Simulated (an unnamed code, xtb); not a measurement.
One start relaxed at several levels (xtb for GFN2-xTB, else the unnamed code in def2-TZVPD; the unnamed code runs restricted): [GeO2F]−, start shape: T-shaped, trans O/O.

```xyz
4

Ge     0.0242    -0.3380     0.3102
O      0.5613     0.8004     1.5085
O     -0.5128    -1.4764    -0.8881
F     -0.0727     1.0139    -0.9307
```
Charge -1, spin multiplicity 1.

Bonds are judged by distance (1.2 times the sum of covalent radii, 1.32 for bridging hydrogen, 1.5 where pieces are held stiffly; atoms across a flat four-ring of two O, N, S or halogen bridges, and doubly bridged s-block atoms, are not joined).

```tsv
level	first stationary point	lowering from it (kcal/mol)	final structure	point group	F–Ge bonds (Å)	Ge–O bonds (Å)	lowest mode (cm⁻¹)	rough cost (core-s, shared machine)
GFN2-xTB	minimum	0.0	same bonds, planar with angles of 111°, 111° and 139°	C2v	1.866	1.599	207	-
PBE0-D3(BJ)	minimum	0.0	same bonds, planar with angles of 110°, 110° and 140°	C2v	1.784	1.657	255	200
```
